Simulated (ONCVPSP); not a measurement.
**Rn (Z = 86): ONCV pseudisation with BLYP, fully relativistic reference atom.**

ONCVPSP 4.0.1 input, shortened (lines: element, Z, core and valence counts, functional; n l f; lmax; l rc ep ncon nbas qcut; lloc lpopt rc5 dvloc0; l nproj debl; icmod fcfact rcfact), BLYP, fully relativistic:

```
  Rn 86.00   10    5  -106131      upf
    1    0    2.00
    2    0    2.00
    2    1    6.00
    3    0    2.00
    3    1    6.00
    3    2   10.00
    4    0    2.00
    4    1    6.00
    4    2   10.00
    4    3   14.00
    5    0    2.00
    5    1    6.00
    5    2   10.00
    6    0    2.00
    6    1    4.00
    2
    0    1.30    0.00    4    8   11.20
    1    1.15    0.00    5    9   10.40
    2    1.00    0.00    4    8    9.40
    4    2    0.90    0.00
    0    2    1.90
    1    3    1.10
    2    1    0.60
    3    3.00    1.50
```

Open shells are filled in proportion to 2j + 1.

All-electron outer shells of the reference configuration (BLYP, scalar-relativistic, ld1.x):

```
shell  level (eV)  outermost node (bohr)  outermost maximum (bohr)
   4d     -539.03                   0.18                      0.36
   4f     -236.42                      –                      0.32
   5s     -221.38                   0.42                      0.72
   5p     -147.42                   0.45                      0.81
   5d      -65.80                   0.48                      0.94
   6s      -40.39                   0.90                      1.62
   6p      -24.80                   1.04                      1.98
```

Results:

```json
{
  "Cutoffs needed": "53 Ha and 184 Ha (the cutoffs (Ha) at which the residual kinetic energy of the hardest occupied pseudo-wave falls to 1 and 0.1 mHa per electron)",
  "Ghost test": "no bound ghost flagged; GHOST(+) flags only above 600 eV",
  "Largest excitation error": "-4.3 meV (all-electron minus pseudo) for 5s2 5p6 5d9 6s2 6p6, out of 4 test configurations",
  "rms error of d²Exc/dni dnj": "7.98 mHa without and 3.56 mHa with the model core"
}
```

Generation and tests took about 9.6 s on one core of a shared server CPU.
